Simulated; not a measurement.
Molecule: KI, charge 0, multiplicity 1. SMILES: [K][I]
Geometry from a B3LYP-D3(BJ)/def2-TZVP optimisation:
```
K
I 1 3.0921
```

Wanted: vertical triplet-singlet gap, E(triplet) - E(singlet), in eV. Terms: LANL2DZ with its own core potentials from Na on; each state is the SCF solution reached for its charge and spin; UHF or UKS for open shells; def2 sets with scalar-relativistic core potentials past Kr; spin-orbit terms left out. First-principles rows: single points at B3LYP-D3(BJ) geometries. Levels can end on unlike triplets.

| species | coefficient | E at B3LYP/LANL2DZ, Eh | E at wB97X-V/def2-TZVPD, Eh |
|---|---|---|---|
| charge 0, triplet | +1 | -39.47852 | -897.47783 |
| charge 0, singlet | -1 | -39.60620 | -897.62213 |

 1 Eh = 27.2114 eV.

Task: Compute it at each level from the table.

Result: 
- B3LYP/LANL2DZ: the sum of coefficient times E is 0.12768 Eh, or 3.474 eV. Result: 3.47 eV.
- wB97X-V/def2-TZVPD: the sum of coefficient times E is 0.14430 Eh, or 3.927 eV. Result: 3.93 eV.
